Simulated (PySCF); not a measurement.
In(Me)(SH)2 (CH5InS2), SMILES [CH3][In]([SH])[SH].

The structure is a stationary point at PBE-D3(BJ)/def2-SVP. The structure was generated by enumeration; whether it is a known compound was not checked. The def2 effective core potentials stand for the cores of In; spin–orbit coupling is left out. One conformer was computed; it need not be the lowest.

Computed with PBE-D3(BJ)/def2-SVP (PySCF).

Frequencies are harmonic and unscaled.

A small imaginary wavenumber (i) marks a very flat motion, where grid noise or a shallow saddle decides the sign.

List the normal modes with their intensities. (An estimate is asked for; the answer gives what the named calculation found.)


```csv
mode,ν (cm⁻¹),IR (km/mol),moving atoms (share of kinetic energy)
1,28i,0.0,H 99 %
2,82,5.8,"S 75 %, In 18 %"
3,91,3.9,"C 48 %, H 24 %, S 17 %, In 11 %"
4,97,2.0,"In 35 %, C 25 %, S 24 %, H 15 %"
5,180,30.2,H 96 %
6,236,2.8,H 96 %
7,314,11.1,"S 84 %, In 10 %"
8,341,42.6,"S 71 %, In 27 %"
9,485,20.0,"C 69 %, H 17 %, In 13 %"
10,604,4.9,H 96 %
11,641,5.3,H 94 %
12,686,16.7,"H 85 %, C 14 %"
13,714,51.6,"H 84 %, C 15 %"
14,1127,1.7,"H 83 %, C 17 %"
15,1377,0.7,H 95 %
16,1380,3.7,H 95 %
17,2613,2.1,H 97 %
18,2619,1.6,H 97 %
19,2993,2.5,H 98 %
20,3109,0.9,"H 90 %, C 10 %"
21,3118,0.5,"H 90 %, C 10 %"
```
